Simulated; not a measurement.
Th+, 89 electrons, occupied as [Rn] 6d1 7s2 (the NIST ground configuration).

All-electron calculation, Dirac Kohn-Sham, PBE, spin-unpolarised, spherical densities, finite nucleus; open shells fill j = l - 1/2 first; Fermi nuclear charge, rms radius 5.7848 fm. Program: a radial shooting solver on a logarithmic mesh with Libxc functionals.

Energy parts (eV):
part                       energy
total                  -721697.75
kinetic                 872721.31
electron-nucleus      -1851435.96
Hartree                 269509.13
exchange-correlation    -12492.24

Orbitals (lengths in bohr, moments of r in powers of bohr):
| orbital | occ. | eigenvalue (eV) | <r^2> |
|---|---|---|---|
| 1s1/2 | 2 | -109671.6 | 0.0002787 |
| 2s1/2 | 2 | -20322.55 | 0.004121 |
| 2p1/2 | 2 | -19600.54 | 0.002849 |
| 2p3/2 | 4 | -16168.00 | 0.004017 |
| 3s1/2 | 2 | -5098.023 | 0.02664 |
| 3p1/2 | 2 | -4765.958 | 0.02397 |
| 3p3/2 | 4 | -3979.823 | 0.03013 |
| 3d3/2 | 4 | -3442.948 | 0.02268 |
| 3d5/2 | 6 | -3281.590 | 0.02432 |
| 4s1/2 | 2 | -1286.902 | 0.1243 |
| 4p1/2 | 2 | -1137.554 | 0.1243 |
| 4p3/2 | 4 | -934.9601 | 0.1525 |
| 4d3/2 | 4 | -694.0378 | 0.1530 |
| 4d5/2 | 6 | -656.5547 | 0.1621 |
| 4f5/2 | 6 | -340.5872 | 0.1589 |
| 4f7/2 | 8 | -331.0316 | 0.1635 |
| 5s1/2 | 2 | -288.9124 | 0.5453 |
| 5p1/2 | 2 | -231.9499 | 0.5965 |
| 5p3/2 | 4 | -185.5501 | 0.7322 |
| 5d3/2 | 4 | -101.8611 | 0.9478 |
| 5d5/2 | 6 | -95.0275 | 1.008 |
| 6s1/2 | 2 | -52.8574 | 2.629 |
| 6p1/2 | 2 | -36.3643 | 3.285 |
| 6p3/2 | 4 | -28.4283 | 4.174 |
| 6d3/2 | 1 | -9.8127 | 8.997 |
| 6d5/2 | 0 | -9.1845 | 9.756 |
| 7s1/2 | 2 | -10.0296 | 15.51 |
| 7p1/2 | 0 | -6.6388 | 22.47 |
| 7p3/2 | 0 | -5.6296 | 27.93 |

The highest occupied level is 6d3/2 at -9.813 eV. The electron density at the nucleus is 5.217e+06 e/bohr^3. The density falls to 0.001 e/bohr^3 at r = 5.09 bohr. For comparison, the ionisation energy in NIST's Atomic Spectra Database is 12.1 eV (measured). In exact Kohn-Sham theory the highest level is minus the ionisation energy, but local and semilocal functionals leave it too shallow, through self-interaction and a potential that decays too fast; potentials with the right tail come closer. Summed over all electrons, <r^2> = 89.03 bohr^2, which gives a Langevin (diamagnetic) susceptibility term of -70.5 x 10^-6 cm^3/mol.

Beside tabulated values, note that spin-unpolarised runs miss the spin-polarisation part of the exchange energy of open shells.

The calculation behind this took 0.2 s (wall time) on one thread (processor not recorded).
